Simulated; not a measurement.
`[CH3][Al]([CH3])[OH]` + `C[O][W](=[NH])(=[NH])[OH]` → `C[O][Al]([CH3])[OH]` + `[CH3][W](=[NH])(=[NH])[OH]`  (redistribution)

Gas-phase electronic energies from the program, PBE0-D4/def2-TZVP geometries. CCSD(T)/CBS is the MP2 limit (def2-TZVPP, def2-QZVPP) plus CCSD(T) − MP2 in def2-TZVPP, frozen cores. DFT in def2-TZVPP. HSE06 is defined as in plane-wave codes. Elements past krypton have def2 core potentials. For W outer-core shells are correlated without core-valence functions, which leaves a few kJ/mol of doubt a bond. One conformer a species, not always the lowest.

Is it downhill or uphill in electronic energy at CCSD(T)/CBS, and by how much? (An estimate is asked.)

The calculation gave: Downhill: ΔE = -8.1 kcal/mol.

What do these levels give: PBE-D4, r2SCAN-D4, r2SCANh-D4, ωB97M-V, BLYP, r2SCAN0, HSE06, BHLYP, CAM-B3LYP, HF/def2-QZVPP, HF/CBS(def2), MP2/CBS(def2)? (Estimate.)

The calculation gave: PBE-D4 -4.5, r2SCAN-D4 -5.5, r2SCANh-D4 -6.1, ωB97M-V -7.0, BLYP -5.2, r2SCAN0 -6.9, HSE06 -5.9, BHLYP -7.7, CAM-B3LYP -6.5, HF/def2-QZVPP -9.1, HF/CBS(def2) -9.2, MP2/CBS(def2) -8.4 kcal/mol.

Largest T1 diagnostic among the species: 0.020, so the coupled-cluster value is less sure than usual.

From BLYP to BHLYP (50 % exact exchange), in def2-TZVPP and without D4, ΔE moves by −2.6 kcal/mol. Leaving LDA and LC-ωPBE aside and taking each functional with its dispersion term where it has one, the values, not all of them listed here, spread over 3.3 kcal/mol, from BHLYP-D4 to revPBE-D4.

Wall times of runs on species here (11 to 12 atoms): revPBE-D4/def2-TZVPP single point (4 runs), 1.6 to 4.5 s each on 2 to 4 threads; CCSD(T)/def2-TZVPP single point (4 runs), 8.5 s to 3.5 min each on 2 to 4 threads, plus one NVIDIA H100 GPU for one of the runs. They ran on various AMD EPYC, Arm Neoverse and Intel Xeon processors (where recorded). Some hosts and some GPUs were shared, so the times are rough. The program was a development build.
